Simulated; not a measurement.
C2H5FSSi can be A, `F[Si]1(S)CC1`, or B, `C=C(F)[SiH2]S`.

Program: an electronic-structure code. Geometries: PBE0-D4/def2-TZVP. ΔE: electronic, gas phase. CBS: MP2 limit from def2 TZ/QZ plus the TZ coupled-cluster correction, frozen cores. Functionals use def2-TZVPP. B3LYP here is the variant with VWN-RPA as its local correlation; programs differ in this. Each species was taken in one conformer, which may not be the lowest.

A:

```xyz
10

F     0.922   -0.052   -2.016
Si   -0.076   -0.016   -0.774
S    -2.074    0.260   -1.376
C     0.285   -1.022    0.691
C     0.580    0.530    0.829
H    -1.876    1.508   -1.837
H     1.168   -1.654    0.705
H    -0.510   -1.409    1.320
H     1.630    0.788    0.926
H    -0.049    1.067    1.532
```

B:

Z-matrix (Å, degrees):
```
Si
S 1 2.133
C 1 1.874 2 112.1
H 1 1.484 2 110.4 3 -121.2
H 1 1.481 2 106.2 3 117.7
H 2 1.344 1 94.0 3 67.1
F 3 1.355 1 113.9 2 -63.0
C 3 1.323 1 126.8 2 117.3
H 8 1.084 3 121.7 1 179.6
H 8 1.082 3 119.6 1 -0.5
```

Problem. Which is lower in electronic energy at CCSD(T)/CBS, and by how much? (An estimate is asked.)

Solution. The calculation gave: A, by 170.6 kJ/mol.

Problem. Give E(B) − E(A) in kJ/mol with B3LYP-D4, B2PLYP, ωB97M-V, CCSD(T)/def2-TZVPP, BLYP-D4, B3LYP, CCSD/def2-TZVPP. (An estimate is asked.)

Solution. Computed: B3LYP-D4 154.3, B2PLYP 163.8, ωB97M-V 170.4, CCSD(T)/def2-TZVPP 166.6, BLYP-D4 143.8, B3LYP 153.4, CCSD/def2-TZVPP 167.2. None reverses the order clearly.

Problem. Does the order hold for the free energy at 298.15 K (harmonic terms from PBE0-D4)? (An estimate is asked.)

Solution. The program gave: Yes: G(B) − G(A) = +153.8 kJ/mol, for one conformer each. Modes under 60 cm⁻¹, often nearly free rotors, make the harmonic entropy too high.

Largest T1 diagnostic: 0.012.

Leaving LDA and LC-ωPBE aside and taking each functional with its dispersion term where it has one, the values, not all of them listed here, spread over 40.4 kJ/mol, from BLYP-D4 to PBE-QIDH. LDA lies +15.5 kJ/mol from PBE without D4. In def2-TZVPP, CCSD(T) changes the Hartree–Fock value by +22.5 kJ/mol (the triples alone add −0.6 kJ/mol) and MP2 changes it by +41.8 kJ/mol.

Wall times of runs on species here (10 atoms): PBE0-D4/def2-TZVPP single point (2 runs), 1.1 to 1.3 s each; LC-wPBE/def2-TZVPP single point (2 runs), 1 to 2.5 s each; B3LYP-D4/def2-TZVPP single point (2 runs), 1.7 to 1.9 s each; B97M-V/def2-TZVPP single point (2 runs), 2.6 to 7.5 s each; PBE0-D4/def2-TZVP relaxation (2 runs), 11 to 16 s each; PBE0-D4/def2-TZVP vibrational analysis (2 runs), 54 s to 2.3 min each. They ran on 4 threads of AMD EPYC 9R45 (where recorded). Some hosts were shared, so the times are rough. The program was a development build.
